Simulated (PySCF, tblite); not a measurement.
Isomers of C4H3F2O2 (doublet state), one GFN2-xTB conformer each. Single-point energies are computed at B3LYP/pcH-1 (PySCF, gas phase, no added dispersion term), electronic only. GFN2-xTB treats the open shell by occupation alone, and not every SCF solution was tested for stability.

| SMILES | GFN2-xTB relative energy (kcal/mol) |
| --- | --- |
| O=C1[CH][C@@H](F)O[C@@H]1F | 15.1 |
| OC1=C(F)C[C](F)O1 | 15.7 |
| O=C1C[C](F)O[C@H]1F | 16.7 |
| OC1=C(F)[CH][C@@H](F)O1 | 2.4 |
| O=C1C[C@@H](F)O[C]1F | 0.0 |

Conformers: `[OH:1][C:2]1=[C:3]([F:4])[CH2:5][C:6]([F:7])[O:8]1` (doublet state) with H–O1–C2–C3 -176°; `[O:1]=[C:2]1[CH2:3][C:4]([F:5])[O:6][C@H:7]1[F:8]` (doublet state) with O1–C2–C3–C4 -174°, C2–C3–C4–F5 136°, C3–C4–O6–C7 -15°, C4–O6–C7–F8 -97°; `[OH:1][C:2]1=[C:3]([F:4])[CH:5][C@@H:6]([F:7])[O:8]1` (doublet state) with H–O1–C2–C3 -177°.

**Question.** What does B3LYP/pcH-1 give for the same structures?

**Answer.** 
| SMILES | B3LYP/pcH-1 E (Eh) | B3LYP/pcH-1 (kcal/mol) | GFN2-xTB (kcal/mol) | point group |
| --- | --- | --- | --- | --- |
| O=C1C[C@@H](F)O[C]1F | -504.32673 | 0.0 | 0.0 | C1 |
| O=C1[CH][C@@H](F)O[C@@H]1F | -504.31240 | 9.0 | 15.1 | C1 |
| OC1=C(F)[CH][C@@H](F)O1 | -504.30598 | 13.0 | 2.4 | C1 |
| O=C1C[C](F)O[C@H]1F | -504.30517 | 13.5 | 16.7 | C1 |
| OC1=C(F)C[C](F)O1 | -504.27796 | 30.6 | 15.7 | C1 |

Both levels put the same isomer lowest; measured from each level's own lowest isomer, the values differ by up to 14.9 kcal/mol (OC1=C(F)C[C](F)O1: 15.7 against 30.6). As drawn, the highest has an O–H bond, which the lowest lacks. Neighbours under 5.0 kcal/mol apart (O=C1[CH][C@@H](F)O[C@@H]1F and OC1=C(F)[CH][C@@H](F)O1; OC1=C(F)[CH][C@@H](F)O1 and O=C1C[C](F)O[C@H]1F) can change places with a better method, another conformer or zero-point energy.

**Question.** What happens when harmonic zero-point energies from GFN2-xTB frequencies are added?

**Answer.** 
| SMILES | ZPE (kcal/mol) | electronic (kcal/mol) | with ZPE (kcal/mol) |
| --- | --- | --- | --- |
| O=C1C[C@@H](F)O[C]1F | 41.8 | 0.0 | 0.0 |
| O=C1[CH][C@@H](F)O[C@@H]1F | 40.4 | 9.0 | 7.5 |
| OC1=C(F)[CH][C@@H](F)O1 | 40.9 | 13.0 | 12.1 |
| O=C1C[C](F)O[C@H]1F | 41.0 | 13.5 | 12.7 |
| OC1=C(F)C[C](F)O1 | 40.9 | 30.6 | 29.7 |

The zero-point energies span 1.4 kcal/mol. The order is unchanged.

Wall times with 11 atoms in the input: PySCF (5 runs), 29 to 45 s each. They ran on one thread of various Arm Neoverse and Intel Xeon processors. Each time covers all that its run computed. The hosts were shared with other jobs, which can slow a run.
